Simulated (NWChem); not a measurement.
System: C₄H₄O₂; SMILES [C@@H]1(OC=C1)C=O

Input file for NWChem:

```
start job
memory heap 200 mb stack 900 mb global 1100 mb
geometry units angstroms noautosym nocenter noautoz
  O     -0.062034     2.355002     0.032748
  C     -0.268370     1.231175    -0.330782
  C     -0.070291     0.015269     0.540938
  C      1.095287    -0.829844     0.082670
  C      0.165729    -1.720580    -0.300389
  O     -0.955218    -1.050975     0.111009
  H     -0.587596     0.974660    -1.373841
  H     -0.182232     0.243250     1.611490
  H      2.174649    -0.717905     0.051237
  H      0.093760    -2.697895    -0.783270
end
basis spherical
  * library 6-31g*
end
dft
  xc b3lyp
  iterations 150
end
property
  shielding
end
task dft property
```

Geometry: optimised at PBE0/def2-SVP.

GIAO values for the isolated, static molecule; σ is the absolute isotropic shielding, δ = σ(reference) − σ with the isolated reference molecule computed at the same levels (13C: tetramethylsilane, 1H: tetramethylsilane, 17O: water).

Atoms are numbered as in the input.

Q: What results follow from this input? (B3LYP/6-31G* (spherical d), GIAO.) Quantities: δ O1 (ppm); δ C2 (ppm); δ C3 (ppm); δ C4 (ppm); δ O6 (ppm); δ H8 (ppm); δ H9 (ppm).

A: 
- δ O1 (ppm) = 596.3
- δ C2 (ppm) = 182.0
- δ C3 (ppm) = 87.6
- δ C4 (ppm) = 97.8
- δ O6 (ppm) = 149.1
- δ H8 (ppm) = 4.94
- δ H9 (ppm) = 5.29
